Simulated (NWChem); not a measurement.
```tsv
	SMILES	formula	geometry optimised at
A	C/C=C\F	C3H5F	PBE-D3(BJ)/def2-SVP
B	[OH][Pb][OH]	PbH2O2, singlet	PBE0/def2-SVP
C	[Pb]([OH])[F]	PbHOF, singlet	PBE0/def2-SVP
D	C[Si]O	CH4OSi, singlet	PBE-D3(BJ)/def2-SVP
```

### Question
Rank by dipole moment, lowest first, as NWChem gives it at PW91/def2-SVP; def2 core potentials past Kr. Flexible species stand in one conformer each, which need not be the lowest.

### Answer
D (0.54 D), A (1.18 D), C (2.37 D), B (2.97 D)
